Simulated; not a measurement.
Results of a calculation; reference values are marked as such.
At XLVIII, 38 electrons, occupied as [Kr] 4d2. Level of theory: Dirac Kohn-Sham, LB94 model potential, spin-unpolarised, spherical densities, finite nucleus; open shells fill j = l - 1/2 first; Fermi nuclear charge, rms radius 5.5391 fm (a radial shooting solver on a logarithmic mesh with Libxc functionals).

Radial electron density D(r) = 4 pi r^2 rho(r):

| r (bohr) | D(r) (e/bohr) |
|---|---|
| 0.0005925 | 7.134 |
| 0.0006734 | 8.622 |
| 0.0007654 | 10.40 |
| 0.000863 | 12.36 |
| 0.0009808 | 14.83 |
| 0.001115 | 17.74 |
| 0.001267 | 21.15 |
| 0.00144 | 25.12 |
| 0.001637 | 29.71 |
| 0.001845 | 34.63 |
| 0.002097 | 40.57 |
| 0.002384 | 47.24 |
| 0.002709 | 54.64 |
| 0.003079 | 62.72 |
| 0.0035 | 71.39 |
| 0.003946 | 79.89 |
| 0.004485 | 89.15 |
| 0.005097 | 98.28 |
| 0.005793 | 106.9 |
| 0.006584 | 114.5 |
| 0.007483 | 120.7 |
| 0.008437 | 124.8 |
| 0.009589 | 127.0 |
| 0.0109 | 127.0 |
| 0.01239 | 124.8 |
| 0.01408 | 121.1 |
| 0.01587 | 117.2 |
| 0.01804 | 113.8 |
| 0.0205 | 112.7 |
| 0.0233 | 115.1 |
| 0.02649 | 121.7 |
| 0.0301 | 131.8 |
| 0.03394 | 142.8 |
| 0.03858 | 153.4 |
| 0.04384 | 159.7 |
| 0.04983 | 159.1 |
| 0.05664 | 151.2 |
| 0.06437 | 138.9 |
| 0.07258 | 127.7 |
| 0.08249 | 121.6 |
| 0.09375 | 124.4 |
| 0.1066 | 134.0 |
| 0.1211 | 143.2 |
| 0.1365 | 143.8 |
| 0.1552 | 130.8 |
| 0.1764 | 106.0 |
| 0.2005 | 78.55 |
| 0.2278 | 58.47 |
| 0.259 | 49.70 |
| 0.292 | 48.03 |
| 0.3318 | 45.68 |
| 0.3771 | 37.88 |
| 0.4286 | 25.74 |
| 0.4872 | 13.90 |
| 0.5537 | 5.821 |
| 0.6243 | 2.000 |
| 0.7096 | 0.4758 |
| 0.8064 | 0.08071 |
| 0.9166 | 0.009389 |
| 1.042 | 0.0007162 |

D(r) has 3 maxima, at r = 0.0101, 0.0464, 0.130 bohr, and minima at 0.0202, 0.0845 bohr, inside which lie 2.05, 10.98 electrons.

Run time: the run behind this needed 0.17 s on one thread (processor not recorded).
